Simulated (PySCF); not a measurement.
Compound: Zr(C5H4COOH)Cl3, C6H5Cl3O2Zr (singlet state).
SMILES: `O=C(O)[c-]12->[Zr+]345([Cl])([Cl])([Cl])<-[cH]([cH]->3[cH]->41)[cH]->52`

Method used: TDDFT B3LYP/def2-SVPD, vertical, gas phase, core orbitals frozen in the response, def2 core potentials past Kr (PySCF). Geometry: PBE0-D3(BJ)/def2-SVP; no solvent, vibrations or thermal averaging. Spin–orbit coupling is left out.

Problem. Predict the UV-vis stick spectrum at this level.

Solution. 

| state | E (eV) | E (kJ/mol) | λ (nm) | f | \|μ\| (D) | main configurations (H = HOMO, L = LUMO) |
| --- | --- | --- | --- | --- | --- | --- |
| S1 | 4.29 | 414 | 289.2 | 0.0032 | 0.44 | H→L (87%) |
| S2 | 4.41 | 425 | 281.4 | 0.030 | 1.33 | H-1→L (62%), H→L+1 (28%) |
| S3 | 4.56 | 440 | 272.0 | 0.035 | 1.42 | H→L+1 (62%), H-1→L (29%) |
| S4 | 4.58 | 442 | 270.6 | 0.013 | 0.88 | H-1→L+1 (85%) |
| S5 | 4.72 | 455 | 262.8 | 0.0004 | 0.15 | H-2→L (90%) |
| S6 | 4.80 | 463 | 258.4 | 0.021 | 1.07 | H→L+2 (82%) |
| S7 | 4.85 | 468 | 255.6 | 0.021 | 1.06 | H-1→L+2 (87%) |
| S8 | 5.23 | 504 | 237.2 | 0.030 | 1.22 | H-3→L (84%) |
| S9 | 5.33 | 514 | 232.8 | 0.0021 | 0.33 | H-2→L+1 (91%) |
| S10 | 5.39 | 520 | 230.1 | 0.023 | 1.05 | H-3→L+1 (60%), H-4→L (23%) |

Triplets, Tamm–Dancoff:

```csv
state,E (eV),λ (nm),"main configurations (H = HOMO, L = LUMO)"
T1,3.92,316.0,"H→L (82%), H-1→L (13%)"
T2,3.99,310.9,"H-1→L (84%), H→L (12%)"
T3,4.20,295.3,H→L+1 (94%)
T4,4.28,289.8,H-1→L+1 (95%)
```

The lowest singlet comes at 289 nm (414 kJ/mol) in the ultraviolet; it is very weak; its leading configuration is HOMO→LUMO (87%). The most intense listed level is S3 at 4.56 eV (272 nm, f = 0.035), 0.27 eV above S1. For S1 the Löwdin share of zirconium is at most 14% in HOMO and 43% in LUMO; for S3 the Löwdin share of zirconium is at most 14% in HOMO and 58% in LUMO+1. The listed states span 1.10 eV, and the widest gap between neighbours is 0.38 eV (S7 to S8). Orbital energies (eV): HOMO-3 -8.85, HOMO-2 -8.56, HOMO-1 -8.09, HOMO -8.03, LUMO -2.77, LUMO+1 -2.53, LUMO+2 -2.19. Weighted by f, the mean energy of these states is 4.82 eV. Only the lowest 10 singlets were computed, as vertical energies without vibronic structure.

On one thread, Arm Neoverse V1 (aarch64), on a shared host, this took 3.3 min wall (grids of density and orbitals included) and 1.6 GiB of memory at its peak.
